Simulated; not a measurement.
Reactions of `O[SiH](O)O[SiH](O)Cl`.

Computed with an electronic-structure code on PBE0-D4/def2-TZVP structures; ΔE is electronic, products minus reactants. CCSD(T)/CBS is the MP2 limit (def2-TZVPP, def2-QZVPP) plus CCSD(T) − MP2 in def2-TZVPP, frozen cores. This one scheme is used for every species. DFT in def2-TZVPP. No spin–orbit coupling; open shells (•) take unrestricted orbitals. One conformer a species, not always the lowest.

```tsv
reaction	CCSD(T)/CBS(def2) (kJ/mol)
`O[SiH](O)O[SiH](O)Cl` → `[O][SiH](O)O`• + `O[SiH]Cl`•	616
`O[SiH](O)O[SiH](O)Cl` + `O[Si](O)(F)F` → `O[SiH](Cl)O[Si](O)(F)F` + `O[SiH](O)O`	0
`O[SiH](O)O[SiH](O)Cl` + H₂ → `O[SiH2]O[SiH](O)O` + HCl	95
`O[SiH](O)O[SiH](O)Cl` → `[OH]`• + `O[SiH]O[SiH](O)Cl`•	591
`O[SiH](O)O[SiH](O)Cl` + `N[SiH](O)F` → `O[Si@H](F)N[Si@H](O)Cl` + `O[SiH](O)O`	52
`O[SiH](O)O[SiH](O)Cl` + `N[SiH](O)Cl` → `O[Si@@H](Cl)N[Si@@H](O)Cl` + `O[SiH](O)O`	?
`O[SiH](O)O[SiH](O)Cl` + `C[SiH](O)O` → `C[Si@@H](O)O[Si@H](O)Cl` + `O[SiH](O)O`	-3
`O[SiH](O)O[SiH](O)Cl` + CH₃OH → `CO[SiH](O)Cl` + `O[SiH](O)O`	18
`O[SiH](O)O[SiH](O)Cl` + CH₄ → `C[SiH](O)O[SiH](O)O` + HCl	?
`O[SiH](O)O[SiH](O)Cl` → `O[SiH](O)O` + `O[Si]Cl`	?
```

Q: Fill in the missing values. (An estimate is asked.)

A: The calculation gave: `O[SiH](O)O[SiH](O)Cl` + `N[SiH](O)Cl` → `O[Si@@H](Cl)N[Si@@H](O)Cl` + `O[SiH](O)O`: +56.1 kJ/mol; `O[SiH](O)O[SiH](O)Cl` + CH₄ → `C[SiH](O)O[SiH](O)O` + HCl: +107.8 kJ/mol; `O[SiH](O)O[SiH](O)Cl` → `O[SiH](O)O` + `O[Si]Cl`: +271.5 kJ/mol.

Largest T1 diagnostic: 0.015, for `[O][SiH](O)O`•.

Wall times of runs on species here (2 to 15 atoms): PBE0-D4/def2-TZVPP single point (22 runs), 0.05 to 16 s each on 2 threads, plus one NVIDIA H100 GPU for 7 of the runs; PBE0-D4/def2-TZVP vibrational analysis (14 runs), 0.15 s to 2.2 min each on 2 threads, plus one NVIDIA H100 GPU for one of the runs. The processor was AMD EPYC 7R13 (where recorded). Some hosts and some GPUs were shared with other jobs. The program was a development build.
